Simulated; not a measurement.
Charge is removed step by step from the 4s1/2 level of U+, starting from [Rn] 5f3 7s2. Calculated with a radial shooting solver on a logarithmic mesh with Libxc functionals: Dirac Kohn-Sham, LDA (Slater exchange, Perdew-Wang correlation), spin-unpolarised, spherical densities, finite nucleus; open shells fill j = l - 1/2 first; Fermi nuclear charge, rms radius 5.8571 fm.

removed (e)  E - E(0) (eV)  eigenvalue (eV)  E minus straight line (eV)
0                    0.000          -1394.2                       0.000
0.125               174.57          -1399.0                      -2.174
0.25                349.76          -1403.9                      -3.738
0.375               525.56          -1408.9                      -4.684
0.5                 701.98          -1413.9                      -5.009
0.625               879.03          -1418.9                      -4.708
0.75                1056.7          -1424.0                      -3.776
0.875               1235.0          -1429.1                      -2.208
1                   1414.0          -1434.2                       0.000

Removing the whole electron costs 1414.0 eV by Delta-SCF, against 1394.2 eV from minus the eigenvalue at the starting occupation. Slater's transition state (half an electron removed) gives 1413.9 eV. Integrating minus the eigenvalue over the occupation (Janak's theorem) gives 1414.0 eV. The mean slope of the eigenvalue, de/dn, is 40.1 eV per electron.

Timing: 9 timed runs behind this took 0.2 to 0.21 s of wall time each (median 0.2 s), on one thread (processor not recorded).
